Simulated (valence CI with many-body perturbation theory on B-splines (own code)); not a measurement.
# Cm XC: electric-dipole lines

Method: relativistic CI+MBPT: five valence electrons over a frozen Dirac-Fock core [He], a basis of 11 s, 11 p, 10 d, 8 f, 5 g, 2 h functions for each j, with the one-electron correlation potential Σ1 (screened to all orders), the two-electron term Σ2, the three-electron term Σ3, Breit, model QED; selected single and double excitations, second order for the rest, scaled by the run's own slope (own B-spline code, finite nucleus).

The last digits are not significant, and no measured levels were compared; by estimate large intervals hold to a few tenths of a per cent, small ones and those within an open d or f shell to about a per cent. Among the levels kept, up to 7600 cm⁻¹ of a level comes from second order outside the variational space, and about a tenth of that is noise between levels of different J, which matters for small intervals.

Lines 201 to 250 of 600 in falling wavelength, among levels below 26693 eV, chosen from the strongest by gf and those to the six lowest levels. Wavelengths and rates use the calculated energies. Electric multipoles are in the length gauge, E1 and E2 with the static RPA response of the core. Weak lines are less certain than strong ones. Lines between different terms over intervals too small for the method are left out, as are lines whose strength nearly cancels. The highest levels of a list are the least certain.

Levels are named by their leading jj configuration (3d3/2^4 stands for four electrons in 3d with j = 3/2), which in mixed levels can hold well under half, so a name can repeat and another be missing. Letters in brackets count levels of one name in rising energy.

| λ vac (Å) | Upper | Lower | A (s⁻¹) | S (a.u.) with core polarisation | S without |
| --- | --- | --- | --- | --- | --- |
| 4.683 | (2s^2 2p1/2^2 5d3/2) J=3/2 | (2s^2 2p1/2^2 4p3/2) J=3/2 | 1.73e+13 | 3.50e-03 | 3.50e-03 |
| 4.614 | (2s^2 2p1/2^2 5f5/2) J=5/2 | (2s^2 2p1/2^2 4d3/2) J=3/2 | 1.59e+14 | 4.63e-02 | 4.63e-02 |
| 4.552 | (2s^2 2p1/2^2 5d5/2) J=5/2 | (2s^2 2p1/2^2 4p3/2) J=3/2 | 8.99e+13 | 2.51e-02 | 2.51e-02 |
| 4.416 | (2s^2 2p1/2^2 5g7/2) J=7/2 | (2s 2p1/2^2 2p3/2 3d3/2) J=5/2 [b] | 3.26e+12 | 1.11e-03 | 1.11e-03 |
| 4.286 | (2s^2 2p1/2^2 5s) J=1/2 | (2s^2 2p1/2^2 4p1/2) J=1/2 | 2.07e+13 | 1.61e-03 | 1.61e-03 |
| 4.145 | (2s^2 2p1/2^2 5p1/2) J=1/2 | (2s^2 2p1/2^2 4s) J=1/2 | 6.22e+13 | 4.38e-03 | 4.38e-03 |
| 3.815 | (2s^2 2p1/2^2 5d3/2) J=3/2 | (2s^2 2p1/2^2 4p1/2) J=1/2 | 5.17e+13 | 5.67e-03 | 5.67e-03 |
| 3.764 | (2s^2 2p1/2^2 5p3/2) J=3/2 | (2s^2 2p1/2^2 4s) J=1/2 | 1.95e+13 | 2.05e-03 | 2.05e-03 |
| 3.239 | (2s^2 2p1/2^2 6g9/2) J=9/2 | (2s 2p1/2^2 2p3/2 3d5/2) J=7/2 [b] | 3.06e+13 | 5.13e-03 | 5.13e-03 |
| 3.218 | (2s^2 2p1/2^2 6s) J=1/2 | (2s^2 2p1/2^2 4p3/2) J=3/2 | 3.77e+13 | 1.24e-03 | 1.24e-03 |
| 3.198 | (2s^2 2p1/2^2 6g9/2) J=9/2 | (2s^2 2p1/2^2 4f7/2) J=7/2 | 5.89e+13 | 9.51e-03 | 9.51e-03 |
| 3.170 | (2s^2 2p1/2^2 6g7/2) J=7/2 | (2s^2 2p1/2^2 4f5/2) J=5/2 | 8.77e+13 | 1.10e-02 | 1.10e-02 |
| 3.153 | (2s^2 2p1/2^2 6f7/2) J=7/2 | (2s^2 2p1/2^2 4d5/2) J=5/2 | 8.59e+13 | 1.06e-02 | 1.06e-02 |
| 3.055 | (2s^2 2p1/2^2 6f5/2) J=5/2 | (2s^2 2p1/2^2 4d3/2) J=3/2 | 8.38e+13 | 7.07e-03 | 7.07e-03 |
| 3.024 | (2s^2 2p1/2^2 6d5/2) J=5/2 | (2s^2 2p1/2^2 4p3/2) J=3/2 | 5.56e+13 | 4.55e-03 | 4.55e-03 |
| 2.731 | (2s^2 2p1/2^2 6p1/2) J=1/2 | (2s^2 2p1/2^2 4s) J=1/2 | 3.77e+13 | 7.59e-04 | 7.59e-04 |
| 2.661 | (2s^2 2p1/2^2 6d3/2) J=3/2 | (2s^2 2p1/2^2 4p1/2) J=1/2 | 3.80e+13 | 1.42e-03 | 1.42e-03 |
| 2.501 | (2s^2 2p1/2 2p3/2 4p1/2) J=5/2 | (2s^2 2p1/2 2p3/2 3d3/2) J=5/2 [b] | 1.39e+13 | 6.45e-04 | 6.45e-04 |
| 2.494 | (2s^2 2p1/2 2p3/2 4p1/2) J=3/2 [b] | (2s^2 2p1/2 2p3/2 3d3/2) J=3/2 [b] | 2.98e+13 | 9.13e-04 | 9.13e-04 |
| 2.493 | (2s^2 2p1/2^2 4p1/2) J=1/2 | (2s^2 2p1/2^2 3d3/2) J=3/2 | 8.86e+13 | 1.36e-03 | 1.36e-03 |
| 2.492 | (2s^2 2p1/2 2p3/2 4p1/2) J=1/2 | (2s^2 2p1/2 2p3/2 3d3/2) J=3/2 [a] | 4.91e+13 | 7.50e-04 | 7.50e-04 |
| 2.491 | (2s^2 2p1/2 2p3/2 4p1/2) J=5/2 | (2s^2 2p1/2 2p3/2 3d3/2) J=7/2 | 5.90e+13 | 2.70e-03 | 2.70e-03 |
| 2.491 | (2s^2 2p1/2 2p3/2 4p1/2) J=3/2 [b] | (2s^2 2p1/2 2p3/2 3d3/2) J=5/2 [b] | 3.55e+13 | 1.08e-03 | 1.08e-03 |
| 2.489 | (2s^2 2p1/2 2p3/2 4p1/2) J=3/2 [a] | (2s^2 2p1/2 2p3/2 3d3/2) J=5/2 [a] | 5.11e+13 | 1.56e-03 | 1.56e-03 |
| 2.489 | (2s^2 2p1/2 2p3/2 4s) J=3/2 [b] | (2s^2 2p1/2 2p3/2 3p3/2) J=1/2 [b] | 4.07e+13 | 1.24e-03 | 1.24e-03 |
| 2.478 | (2s 2p1/2^2 2p3/2 4s) J=5/2 | (2s 2p1/2^2 2p3/2 3p3/2) J=5/2 [a] | 4.88e+13 | 2.20e-03 | 2.20e-03 |
| 2.476 | (2s^2 2p1/2 2p3/2 4s) J=3/2 [a] | (2s^2 2p1/2 2p3/2 3p3/2) J=3/2 [b] | 3.97e+13 | 1.19e-03 | 1.19e-03 |
| 2.474 | (2s^2 2p1/2 2p3/2 4s) J=1/2 | (2s^2 2p1/2 2p3/2 3p3/2) J=3/2 [b] | 7.80e+13 | 1.17e-03 | 1.17e-03 |
| 2.472 | (2s 2p1/2^2 2p3/2 4s) J=3/2 | (2s 2p1/2^2 2p3/2 3p3/2) J=1/2 [a] | 4.06e+13 | 1.21e-03 | 1.21e-03 |
| 2.472 | (2s^2 2p1/2 2p3/2 4s) J=5/2 | (2s^2 2p1/2 2p3/2 3p3/2) J=5/2 [b] | 6.17e+13 | 2.76e-03 | 2.76e-03 |
| 2.471 | (2s 2p1/2^2 2p3/2 4s) J=3/2 | (2s 2p1/2^2 2p3/2 3p3/2) J=5/2 [a] | 6.38e+13 | 1.90e-03 | 1.90e-03 |
| 2.471 | (2s^2 2p1/2 2p3/2 4s) J=3/2 [b] | (2s^2 2p1/2 2p3/2 3p3/2) J=5/2 [b] | 8.82e+13 | 2.62e-03 | 2.62e-03 |
| 2.467 | (2s^2 2p1/2 2p3/2 4s) J=3/2 [b] | (2s^2 2p1/2 2p3/2 3p3/2) J=3/2 [b] | 3.46e+13 | 1.03e-03 | 1.03e-03 |
| 2.466 | (2s^2 2p1/2^2 4s) J=1/2 | (2s^2 2p1/2^2 3p3/2) J=3/2 | 2.46e+14 | 3.64e-03 | 3.64e-03 |
| 2.459 | (2s 2p1/2^2 2p3/2 4s) J=5/2 | (2s 2p1/2^2 2p3/2 3p3/2) J=7/2 | 1.06e+14 | 4.67e-03 | 4.67e-03 |
| 2.458 | (2s 2p1/2^2 2p3/2 4s) J=3/2 | (2s 2p1/2^2 2p3/2 3p3/2) J=3/2 [a] | 6.96e+13 | 2.04e-03 | 2.04e-03 |
| 2.455 | (2s^2 2p1/2 2p3/2 4s) J=1/2 | (2s^2 2p1/2 2p3/2 3p3/2) J=3/2 [a] | 5.95e+13 | 8.68e-04 | 8.68e-04 |
| 2.453 | (2s^2 2p1/2 2p3/2 4s) J=3/2 [a] | (2s^2 2p1/2 2p3/2 3p3/2) J=5/2 [a] | 1.77e+14 | 5.17e-03 | 5.17e-03 |
| 2.453 | (2s^2 2p1/2 2p3/2 4s) J=1/2 | (2s^2 2p1/2 2p3/2 3p3/2) J=1/2 [a] | 7.61e+13 | 1.11e-03 | 1.11e-03 |
| 2.451 | (2s^2 2p1/2 2p3/2 4s) J=5/2 | (2s^2 2p1/2 2p3/2 3p3/2) J=7/2 | 1.65e+14 | 7.18e-03 | 7.18e-03 |
| 2.449 | (2s 2p1/2^2 2p3/2 4s) J=3/2 | (2s^2 2p1/2 2p3/2 3d5/2) J=3/2 [a] | 2.13e+13 | 6.18e-04 | 6.18e-04 |
| 2.448 | (2s^2 2p1/2 2p3/2 4s) J=3/2 [b] | (2s^2 2p1/2 2p3/2 3p3/2) J=3/2 [a] | 6.18e+13 | 1.79e-03 | 1.79e-03 |
| 2.443 | (2s 2p1/2^2 2p3/2 4s) J=5/2 | (2s^2 2p1/2 2p3/2 3d5/2) J=7/2 [a] | 4.33e+13 | 1.87e-03 | 1.87e-03 |
| 2.370 | (2s^2 2p1/2^2 4p3/2) J=3/2 | (2s^2 2p1/2^2 3d5/2) J=5/2 | 4.17e+13 | 1.10e-03 | 1.10e-03 |
| 2.326 | (2s 2p1/2 2p3/2^2 3p3/2) J=5/2 [a] | (2s^2 2p1/2 2p3/2 3p3/2) J=3/2 [b] | 2.65e+13 | 9.86e-04 | 9.87e-04 |
| 2.312 | (2s 2p1/2 2p3/2^2 3p3/2) J=7/2 [b] | (2s^2 2p1/2 2p3/2 3p3/2) J=5/2 [b] | 3.36e+13 | 1.64e-03 | 1.64e-03 |
| 2.308 | (2s 2p1/2 2p3/2^2 3p3/2) J=7/2 [a] | (2s^2 2p1/2 2p3/2 3p3/2) J=5/2 [a] | 4.21e+13 | 2.04e-03 | 2.05e-03 |
| 2.308 | (2s 2p1/2 2p3/2^2 3s) J=5/2 [a] | (2s^2 2p1/2 2p3/2 3s) J=3/2 [a] | 4.70e+13 | 1.71e-03 | 1.71e-03 |
| 2.305 | (2s 2p1/2 2p3/2^2 3p3/2) J=5/2 [a] | (2s^2 2p1/2 2p3/2 3p3/2) J=5/2 [a] | 1.58e+13 | 5.73e-04 | 5.74e-04 |
| 2.305 | (2s 2p1/2 2p3/2^2 3p1/2) J=3/2 [a] | (2s^2 2p1/2 2p3/2 3p1/2) J=1/2 | 3.98e+13 | 9.62e-04 | 9.63e-04 |

Cost: the run behind this took 2.6 min on one thread of Arm Neoverse V1. The host was shared, so the time is rough.
